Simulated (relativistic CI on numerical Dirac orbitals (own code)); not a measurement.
# Rf42+: computed level list

Method of calculation: Dirac-Coulomb-Breit CI, orbitals from a KLI potential per configuration, a model potential for QED, unscaled Slater integrals (own radial code, finite nucleus).

CI space (outside the closed core [Kr] 4d10): 4f14 5s2, 4f14 5s 5p, 4f14 5s 5d, 4f14 5s 5f, 4f14 5p 5d, 4f14 5s 5g, 4f13 5s2 5p, 4f14 5p2, 4f13 5p3, 4f14 5d2, 4f13 5p 5d2, 4f14 5f2, 4f13 5p 5f2, 4f14 5p 5f, 4f13 5p2 5f. Double excitations out of closed p, d and f shells are left out; levels of such configurations are missing from the list, as are those of other unlisted configurations, and high levels can miss mixing partners.

```csv
No.,Configuration,Term,J,E (eV),%,Next component (%),Lifetime (s)
1,4f14 5s2,1S,0,0.000,100,,
2,4f14 5s 5p,3P°,0,84.541,100,,
3,4f14 5s 5p,3P°,1,91.338,72,28 1P°,3.16e-11
4,4f14 5p2,3P,0,191.121,68,31 1S,5.83e-12
5,4f14 5s 5p,3P°,2,252.359,100,,3.70e-08
6,4f14 5s 5p,1P°,1,265.300,71,28 3P°,4.61e-13
7,4f14 5p2,3P,1,352.488,100,,5.97e-13
8,4f14 5p2,1D,2,353.872,64,33 3P,9.25e-13
9,4f13 5s2 5p,3D,3,381.472,56,29 3F,1.35e-08
10,4f13 5s2 5p,3G,4,382.075,42,33 1G,3.18e-03
11,4f14 5s 5d,3D,1,401.880,100,,3.59e-13
12,4f14 5s 5d,3D,2,404.639,61,22 1D,3.77e-13
13,4f13 5s2 5p,3G,3,405.675,74,18 1F,1.11e-07
14,4f13 5s2 5p,3F,2,407.867,37,28 1D,2.11e-12
15,4f14 5s 5d,3D,3,431.751,100,,1.40e-12
16,4f14 5s 5d,1D,2,437.777,71,27 3D,1.21e-12
17,4f14 5p 5d,3F°,2,491.637,75,20 1D°,8.61e-12
18,4f14 5p 5d,3D°,1,505.077,52,30 1P°,2.67e-13
19,4f14 5p2,3P,2,521.626,64,35 1D,3.09e-13
20,4f14 5p2,1S,0,528.220,68,32 3P,3.37e-13
21,4f14 5p 5d,3P°,2,528.809,48,34 3D°,1.28e-12
22,4f14 5p 5d,3F°,3,529.168,50,28 1F°,1.68e-12
23,4f13 5s2 5p,3G,5,549.198,100,,3.58e-08
24,4f13 5s2 5p,1D,2,549.907,54,43 3D,1.56e-09
25,4f13 5s2 5p,1F,3,551.423,43,39 3D,7.33e-09
26,4f13 5s2 5p,3F,4,553.109,71,24 1G,3.42e-08
27,4f13 5s2 5p,3D,1,571.934,100,,2.23e-09
28,4f13 5s2 5p,3G,4,574.313,53,42 1G,3.53e-08
29,4f13 5s2 5p,3F,2,575.715,54,33 3D,3.47e-09
30,4f13 5s2 5p,3F,3,577.078,49,25 1F,2.80e-08
31,4f14 5s 5f,3F°,2,609.840,100,,8.02e-13
32,4f14 5s 5f,3F°,3,609.867,69,29 1F°,1.07e-12
33,4f14 5s 5f,3F°,4,617.245,99,1 4f14 5p 5d 3F°,1.29e-12
34,4f14 5s 5f,1F°,3,620.499,66,30 3F°,1.08e-12
35,4f14 5p 5d,3D°,2,664.088,50,26 1D°,2.33e-13
36,4f14 5p 5d,3P°,0,666.362,100,,2.41e-13
37,4f14 5p 5d,3P°,1,667.702,60,36 3D°,2.36e-13
38,4f14 5p 5d,3F°,3,669.385,47,29 1F°,2.19e-13
39,4f14 5p 5d,3F°,4,688.039,99,1 4f14 5s 5f 3F°,5.86e-13
40,4f14 5p 5d,3P°,2,693.212,46,39 1D°,4.79e-13
41,4f14 5p 5f,3G,3,700.981,73,19 1F,8.13e-13
42,4f14 5p 5d,3D°,3,703.453,57,42 1F°,3.33e-13
43,4f14 5p 5d,1P°,1,705.472,66,22 3P°,4.26e-13
44,4f14 5p 5f,3F,2,706.329,46,31 1D,8.17e-13
45,4f14 5p 5f,3G,4,711.681,42,31 1G,1.32e-12
46,4f14 5p 5f,3D,3,712.053,53,30 3F,1.02e-12
47,4f13 5p3(2P°),3G,5,744.993,52,24 5F,
48,4f13 5p3(2P°),3D,2,745.751,31,28 1D,
49,4f13 5p3(4S°),3F,3,747.103,35,28 3D,
50,4f13 5p3(2P°),3F,4,748.826,50,18 1G,
51,4f13 5p3(2P°),3D,1,768.377,60,24 5F,
52,4f13 5p3(2P°),3G,4,770.760,27,24 1G,
53,4f13 5p3(2P°),3F,2,772.044,47,20 5F,
54,4f13 5p3(2P°),3F,3,773.411,33,30 3G,
55,4f14 5s 5g,3G,4,783.870,86,13 1G,1.59e-12
56,4f14 5s 5g,3G,3,784.201,99,,1.32e-12
57,4f14 5s 5g,3G,5,784.439,99,1 4f14 5p 5f 3G,1.79e-12
58,4f14 5s 5g,1G,4,787.319,85,13 3G,1.50e-12
59,4f14 5d2,3F,2,810.030,72,24 1D,1.79e-13
60,4f14 5d2,3P,0,816.789,68,32 1S,1.77e-13
61,4f14 5d2,3F,3,837.693,97,1 4f14 5p 5f 3F,3.04e-13
62,4f14 5d2,1G,4,840.277,70,19 3F,3.37e-13
63,4f14 5d2,3P,2,840.747,46,30 1D,2.93e-13
64,4f14 5d2,3P,1,842.694,100,,2.79e-13
65,4f14 5d2,3F,4,864.402,67,13 4f14 5p 5f 3F,9.65e-13
66,4f14 5d2,3P,2,868.800,38,25 1D,5.58e-13
67,4f14 5p 5f,3F,3,869.535,39,34 1F,3.43e-13
68,4f14 5p 5f,3D,1,873.447,100,,3.49e-13
69,4f14 5p 5f,3D,2,874.056,50,24 3F,3.89e-13
70,4f14 5p 5f,3G,4,874.332,48,35 3F,3.25e-13
```

Energies count from the lowest computed level; ° marks odd parity; lifetimes are radiative, by E1, M1, E2, M2, E3 decay to levels of this space only; some are left blank where a channel outside the calculation adds to the decay or the decay crosses a small, uncertain gap. Percentages are summed over parent terms; the parents shown are those of the largest component, closed shells are left out there.

The mean weight of the leading LS term, summed over parents, in these 70 levels is 67 %, and that of the leading jj configuration (from the same eigenvectors) 96 %, so jj coupling describes them better and the LS labels are nominal.

At this charge energies of transitions that change n are usually good to better than 1 %, and those within a shell (Δn = 0) to a few per cent.

LS names give the leading component of a level, which can be under half, so a name can repeat, a term be missing and a line seem to break the LS rules.

The run behind this took 2.9 s (wall time) on one thread of Arm Neoverse N1. The host was shared, so the time is rough.
